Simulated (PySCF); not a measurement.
An unknown gives this computed stick spectrum. The calculation used TDDFT wB97X-D/def2-SVPD, vertical, gas phase, core orbitals frozen in the response (PySCF). Geometries: PBE0-D3(BJ)/def2-SVP, one conformer each.

```json
{"state": "S1", "ν̃ (cm⁻¹)": "45280", "f": "0.117", "main configurations (H = HOMO, L = LUMO)": "H→L (68%), H-1→L (22%)"}
{"state": "S2", "ν̃ (cm⁻¹)": "47370", "f": "0.0016", "main configurations (H = HOMO, L = LUMO)": "H-2→L (65%), H-1→L (26%)"}
{"state": "S3", "ν̃ (cm⁻¹)": "50530", "f": "0.048", "main configurations (H = HOMO, L = LUMO)": "H-1→L (44%), H-2→L (27%), H→L (24%)"}
{"state": "S4", "ν̃ (cm⁻¹)": "57470", "f": "0.015", "main configurations (H = HOMO, L = LUMO)": "H-3→L (70%), H→L+1 (11%)"}
{"state": "S5", "ν̃ (cm⁻¹)": "57650", "f": "0.079", "main configurations (H = HOMO, L = LUMO)": "H→L+1 (67%), H→L+2 (13%), H-3→L (8%)"}
{"state": "S6", "ν̃ (cm⁻¹)": "62850", "f": "0.043", "main configurations (H = HOMO, L = LUMO)": "H→L+2 (54%), H→L+3 (13%)"}
{"state": "S7", "ν̃ (cm⁻¹)": "64380", "f": "0.048", "main configurations (H = HOMO, L = LUMO)": "H-4→L (79%)"}
{"state": "S8", "ν̃ (cm⁻¹)": "66320", "f": "0.018", "main configurations (H = HOMO, L = LUMO)": "H-1→L+2 (40%), H-1→L+1 (19%)"}
{"state": "S9", "ν̃ (cm⁻¹)": "67050", "f": "0.013", "main configurations (H = HOMO, L = LUMO)": "H→L+4 (62%), H→L+3 (21%)"}
{"state": "S10", "ν̃ (cm⁻¹)": "67770", "f": "0.022", "main configurations (H = HOMO, L = LUMO)": "H→L+3 (50%), H→L+4 (27%)"}
```

Task: Which candidate is it? All have the formula C3H11B2N.
A. `BCBN(C)C`
B. `CBNB(C)C`
C. `CBCBNC`
D. `BN(B)C(C)C`
E. `BNBC(C)C`

Result: A. Its S1, at 5.61 eV, is the lowest among the candidates; the nearest of the others has S1 at 5.92 eV. S1 is HOMO→LUMO (68%), HOMO-1→LUMO (22%). Löwdin shares by element: HOMO nitrogen 47%, carbon 17% or more, boron 10% or more (atoms not listed hold the other 25%); LUMO boron 52%, carbon 16% or more, hydrogen 8% or more (atoms not listed hold the other 24%). At the same level the other candidates give, for their lowest levels:
- `BN(B)C(C)C`: 6.20 eV (f 0.001); 6.60 eV (f 0.000); 6.66 eV (f 0.173); 7.42 eV (f 0.014); 8.02 eV (f 0.000); T1 5.62 eV; HOMO -10.52, LUMO 0.69 eV
- `CBNB(C)C`: 6.76 eV (f 0.000); 6.93 eV (f 0.000); 7.29 eV (f 0.396); 7.93 eV (f 0.016); 8.26 eV (f 0.017); T1 6.32 eV; HOMO -10.47, LUMO 1.36 eV
- `CBCBNC`: 5.92 eV (f 0.060); 6.23 eV (f 0.027); 6.81 eV (f 0.041); 7.21 eV (f 0.024); 7.36 eV (f 0.118); T1 5.23 eV; HOMO -9.46, LUMO 1.08 eV
- `BNBC(C)C`: 6.20 eV (f 0.003); 6.59 eV (f 0.000); 7.42 eV (f 0.436); 7.66 eV (f 0.038); 8.14 eV (f 0.001); T1 5.77 eV; HOMO -10.15, LUMO 0.88 eV

Conformer computed: `[BH2:1][CH2:2][BH:3][N:4]([CH3:5])[CH3:6]`: B1–C2–B3–N4 -83°, C2–B3–N4–C5 -179°.
Triplets come from the Tamm–Dancoff approximation.

Run times: 5 timed runs behind this (TDDFT wB97X-D/def2-SVPD; inputs of 17 atoms) took 1.7 to 3.5 min of wall time each (median 2.8 min), on one thread of Arm Neoverse V1 or Arm Neoverse V2. The hosts were shared with other jobs, which can slow a run.
